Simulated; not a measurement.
PBE against PBE0 for Al(OH)3 (SMILES [OH][Al]([OH])[OH]), multiplicity 1. Each level is taken at its own relaxed geometries (where no basis is named, def2-TZVP; correlated levels with the program's default frozen cores; DFT functionals carry a dispersion term only where D3 is named).

The structure compared is the lowest at PBE0 among those that both levels reach and that pass the checks made (modes over 15 cm⁻¹, clear bonding, no singlet with degenerate open orbitals and, where defined, T1 under 0.022 for singlets or 0.03 for open shells and <S²> within 0.1 of the pure value). Its geometry at PBE0:

```xyz
7

Al     0.0002    -0.0001    -0.0002
O     -0.9339    -1.4041     0.0976
H     -1.8207    -1.4537    -0.2548
O     -0.6275     1.3818    -0.7417
H     -0.1291     2.1937    -0.8154
O      1.5617     0.0222     0.6438
H      1.9497    -0.7396     1.0707
```
Charge 0, spin multiplicity 1.

```json
[
 {"quantity": "[OH][Al]([OH])[OH] (Cs) above [OH][Al]([OH])[OH] (C3h) [another conformation or arrangement] (kcal/mol)", "PBE": "1.5", "PBE0": "1.6", "MP2": "1.7", "PBE − PBE0": "-0.1"},
 {"quantity": "mean O–Al bond (Å)", "PBE": "1.708", "PBE0": "1.689", "MP2": "1.698", "PBE − PBE0": "+0.019"},
 {"quantity": "mean O–H bond (Å)", "PBE": "0.967", "PBE0": "0.956", "MP2": "0.960", "PBE − PBE0": "+0.012"},
 {"quantity": "highest mode (cm⁻¹)", "PBE": "3800", "PBE0": "3966", "MP2": "3919", "PBE − PBE0": "-166"},
 {"quantity": "harmonic zero-point energy (kcal/mol)", "PBE": "25.07", "PBE0": "26.01", "MP2": "25.78", "PBE − PBE0": "-0.94"}
]
```

Energy differences are electronic, without zero-point terms. The ab initio and DFT runs are restricted. MP2 started from a stationary point reached with PBE0/def2-TZVP. Only some starts were tried; other isomers or loose complexes may lie lower. Modes are matched by rank, not by symmetry. 

PBE0 is itself an approximate functional, so these are differences between two approximations. Differences are taken before rounding.
Bonds are judged by distance (1.2 times the sum of covalent radii, 1.32 for bridging hydrogen, 1.5 where pieces are held stiffly; atoms across a flat four-ring of two O, N, S or halogen bridges, and doubly bridged s-block atoms, are not joined).
